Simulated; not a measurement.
`[H]/C=C/c1ccc(/C=C/c2ccc(/C=C/c3ccc(/C=C/c4ccc(/C=C/c5ccc(/C=C/c6ccc(/C=C/c7ccccc7)cc6)cc5)cc4)cc3)cc2)cc1` with charge -1. Charge -1, multiplicity 2. Geometry r2SCAN-D4/def2-SVP, that of the neutral singlet; atoms count from 1.

```xyz
100

H   -13.128  -19.016    4.483
C   -12.714  -18.054    4.169
C   -11.896  -17.359    4.980
C   -11.264  -16.067    4.708
C   -11.454  -15.346    3.511
C   -10.823  -14.128    3.303
C    -9.967  -13.557    4.274
C    -9.321  -12.286    3.987
C    -8.452  -11.616    4.789
C    -7.782  -10.361    4.495
C    -6.854   -9.844    5.424
C    -6.163   -8.664    5.178
C    -6.360   -7.930    3.988
C    -5.587   -6.721    3.769
C    -5.597   -5.930    2.663
C    -4.791   -4.742    2.443
C    -4.865   -4.076    1.196
C    -4.093   -2.958    0.916
C    -3.197   -2.433    1.874
C    -2.333   -1.290    1.636
C    -2.242   -0.556    0.495
C    -1.333    0.550    0.247
C    -1.339    1.175   -1.023
C    -0.460    2.201   -1.338
C     0.484    2.667   -0.394
C     1.466    3.700   -0.676
C     1.630    4.368   -1.849
C     2.649    5.356   -2.154
C     3.664    5.746   -1.245
C     4.636    6.666   -1.600
C     4.659    7.258   -2.887
C     5.673    8.201   -3.323
C     6.726    8.663   -2.596
C     7.762    9.574   -3.050
C     7.818   10.111   -4.360
C     8.844   10.954   -4.752
C     9.884   11.316   -3.861
C    11.001   12.170   -4.231
C    11.274   12.664   -5.466
C    12.408   13.501   -5.842
C    13.368   13.971   -4.919
C    14.439   14.756   -5.338
C    14.585   15.097   -6.690
C    13.642   14.645   -7.617
C    12.569   13.859   -7.198
C     9.818   10.797   -2.550
C     8.790    9.949   -2.157
C     3.639    6.880   -3.788
C     2.664    5.957   -3.433
C     0.472    2.059    0.884
C    -0.406    1.034    1.199
C    -3.136   -3.088    3.127
C    -3.907   -4.206    3.407
C    -7.306   -8.438    3.064
C    -7.994   -9.615    3.309
C    -9.782  -14.278    5.475
C   -10.415  -15.497    5.681
H   -13.001  -17.697    3.175
H   -11.654  -17.788    5.961
H   -12.107  -15.748    2.731
H   -10.986  -13.589    2.364
H    -9.572  -11.857    3.009
H    -8.194  -12.051    5.763
H    -6.672  -10.394    6.354
H    -5.443   -8.295    5.916
H    -4.917   -6.457    4.596
H    -6.251   -6.201    1.826
H    -5.544   -4.466    0.431
H    -4.181   -2.487   -0.067
H    -1.682   -1.031    2.480
H    -2.890   -0.813   -0.352
H    -2.051    0.827   -1.778
H    -0.498    2.642   -2.337
H     2.141    3.926    0.158
H     0.948    4.148   -2.679
H     3.695    5.307   -0.244
H     5.405    6.927   -0.868
H     5.557    8.547   -4.357
H     6.842    8.321   -1.561
H     7.040    9.857   -5.085
H     8.843   11.345   -5.773
H    11.688   12.402   -3.408
H    10.601   12.411   -6.294
H    13.274   13.721   -3.858
H    15.170   15.108   -4.604
H    15.429   15.713   -7.014
H    13.744   14.907   -8.675
H    11.834   13.507   -7.929
H    10.603   11.064   -1.835
H     8.773    9.555   -1.135
H     3.626    7.322   -4.790
H     1.892    5.679   -4.158
H     1.186    2.406    1.638
H    -0.367    0.592    2.198
H    -2.455   -2.699    3.892
H    -3.820   -4.675    4.391
H    -7.504   -7.896    2.135
H    -8.716   -9.968    2.567
H    -9.133  -13.878    6.259
H   -10.253  -16.035    6.621
```

Single mean-field runs in def2-SVP are fitted with def2-universal-jkfit.

Problem. Estimate the Mulliken populations of the heavy atoms from the PBE0/def2-SVP orbitals of the program.

Solution. 
```json
{"atom": "C2", "charge (e)": "-0.09", "spin (α − β)": "0.05"}
{"atom": "C3", "charge (e)": "-0.03", "spin (α − β)": "-0.03"}
{"atom": "C4", "charge (e)": "0.01", "spin (α − β)": "0.05"}
{"atom": "C5", "charge (e)": "-0.02", "spin (α − β)": "-0.02"}
{"atom": "C6", "charge (e)": "-0.05", "spin (α − β)": "0.02"}
{"atom": "C7", "charge (e)": "0.04", "spin (α − β)": "-0.01"}
{"atom": "C8", "charge (e)": "-0.03", "spin (α − β)": "0.07"}
{"atom": "C9", "charge (e)": "-0.01", "spin (α − β)": "-0.01"}
{"atom": "C10", "charge (e)": "0.02", "spin (α − β)": "0.06"}
{"atom": "C11", "charge (e)": "-0.04", "spin (α − β)": "-0.01"}
{"atom": "C12", "charge (e)": "-0.04", "spin (α − β)": "0.03"}
{"atom": "C13", "charge (e)": "0.03", "spin (α − β)": "0.01"}
{"atom": "C14", "charge (e)": "-0.03", "spin (α − β)": "0.06"}
{"atom": "C15", "charge (e)": "-0.02", "spin (α − β)": "0.02"}
{"atom": "C16", "charge (e)": "0.02", "spin (α − β)": "0.04"}
{"atom": "C17", "charge (e)": "-0.04", "spin (α − β)": "-0.01"}
{"atom": "C18", "charge (e)": "-0.03", "spin (α − β)": "0.03"}
{"atom": "C19", "charge (e)": "0.03", "spin (α − β)": "0.03"}
{"atom": "C20", "charge (e)": "-0.02", "spin (α − β)": "0.05"}
{"atom": "C21", "charge (e)": "-0.02", "spin (α − β)": "0.04"}
{"atom": "C22", "charge (e)": "0.03", "spin (α − β)": "0.03"}
{"atom": "C23", "charge (e)": "-0.04", "spin (α − β)": "0.00"}
{"atom": "C24", "charge (e)": "-0.03", "spin (α − β)": "0.02"}
{"atom": "C25", "charge (e)": "0.03", "spin (α − β)": "0.04"}
{"atom": "C26", "charge (e)": "-0.02", "spin (α − β)": "0.03"}
{"atom": "C27", "charge (e)": "-0.03", "spin (α − β)": "0.05"}
{"atom": "C28", "charge (e)": "0.03", "spin (α − β)": "0.02"}
{"atom": "C29", "charge (e)": "-0.03", "spin (α − β)": "0.02"}
{"atom": "C30", "charge (e)": "-0.03", "spin (α − β)": "0.00"}
{"atom": "C31", "charge (e)": "0.02", "spin (α − β)": "0.05"}
{"atom": "C32", "charge (e)": "-0.01", "spin (α − β)": "0.01"}
{"atom": "C33", "charge (e)": "-0.03", "spin (α − β)": "0.07"}
{"atom": "C34", "charge (e)": "0.03", "spin (α − β)": "0.00"}
{"atom": "C35", "charge (e)": "-0.03", "spin (α − β)": "0.03"}
{"atom": "C36", "charge (e)": "-0.03", "spin (α − β)": "-0.02"}
{"atom": "C37", "charge (e)": "0.02", "spin (α − β)": "0.06"}
{"atom": "C38", "charge (e)": "-0.01", "spin (α − β)": "-0.02"}
{"atom": "C39", "charge (e)": "-0.03", "spin (α − β)": "0.07"}
{"atom": "C40", "charge (e)": "0.03", "spin (α − β)": "-0.02"}
{"atom": "C41", "charge (e)": "-0.04", "spin (α − β)": "0.03"}
{"atom": "C42", "charge (e)": "-0.02", "spin (α − β)": "-0.02"}
{"atom": "C43", "charge (e)": "-0.03", "spin (α − β)": "0.03"}
{"atom": "C44", "charge (e)": "-0.01", "spin (α − β)": "-0.02"}
{"atom": "C45", "charge (e)": "-0.05", "spin (α − β)": "0.02"}
{"atom": "C46", "charge (e)": "-0.04", "spin (α − β)": "-0.02"}
{"atom": "C47", "charge (e)": "-0.04", "spin (α − β)": "0.03"}
{"atom": "C48", "charge (e)": "-0.04", "spin (α − β)": "0.00"}
{"atom": "C49", "charge (e)": "-0.04", "spin (α − β)": "0.02"}
{"atom": "C50", "charge (e)": "-0.04", "spin (α − β)": "0.00"}
{"atom": "C51", "charge (e)": "-0.03", "spin (α − β)": "0.02"}
{"atom": "C52", "charge (e)": "-0.04", "spin (α − β)": "0.00"}
{"atom": "C53", "charge (e)": "-0.03", "spin (α − β)": "0.01"}
{"atom": "C54", "charge (e)": "-0.03", "spin (α − β)": "0.02"}
{"atom": "C55", "charge (e)": "-0.03", "spin (α − β)": "-0.01"}
{"atom": "C56", "charge (e)": "-0.03", "spin (α − β)": "0.04"}
{"atom": "C57", "charge (e)": "-0.03", "spin (α − β)": "-0.03"}
```
Mulliken values and Mayer orders depend strongly on the basis.

Problem. Where does the spin sit?

Solution. Summed by element: H -0.05, C 1.05, of 1 unpaired in all. Largest on single atoms: C8 0.07, C39 0.07, C33 0.07.

Problem. And the Mayer bond orders between bonded heavy atoms (over 0.3, the first 40 of 62)?

Solution. C2–C3 1.90 (1.35 Å); C3–C4 1.10 (1.46 Å); C4–C5 1.33 (1.41 Å); C4–C57 1.32 (1.41 Å); C5–C6 1.44 (1.39 Å); C6–C7 1.30 (1.41 Å); C7–C8 1.14 (1.45 Å); C7–C56 1.32 (1.41 Å); C8–C9 1.63 (1.36 Å); C9–C10 1.15 (1.45 Å); C10–C11 1.30 (1.41 Å); C10–C55 1.28 (1.42 Å); C11–C12 1.43 (1.39 Å); C12–C13 1.30 (1.41 Å); C13–C14 1.16 (1.45 Å); C13–C54 1.28 (1.42 Å); C14–C15 1.60 (1.36 Å); C15–C16 1.16 (1.45 Å); C16–C17 1.28 (1.42 Å); C16–C53 1.29 (1.41 Å); C17–C18 1.46 (1.39 Å); C18–C19 1.29 (1.41 Å); C19–C20 1.16 (1.45 Å); C19–C52 1.28 (1.42 Å); C20–C21 1.60 (1.36 Å); C21–C22 1.16 (1.45 Å); C22–C23 1.28 (1.42 Å); C22–C51 1.29 (1.41 Å); C23–C24 1.46 (1.39 Å); C24–C25 1.29 (1.41 Å); C25–C26 1.16 (1.45 Å); C25–C50 1.28 (1.42 Å); C26–C27 1.60 (1.36 Å); C27–C28 1.16 (1.45 Å); C28–C29 1.28 (1.42 Å); C28–C49 1.30 (1.41 Å); C29–C30 1.50 (1.38 Å); C30–C31 1.28 (1.42 Å); C31–C32 1.16 (1.45 Å); C31–C48 1.30 (1.41 Å).
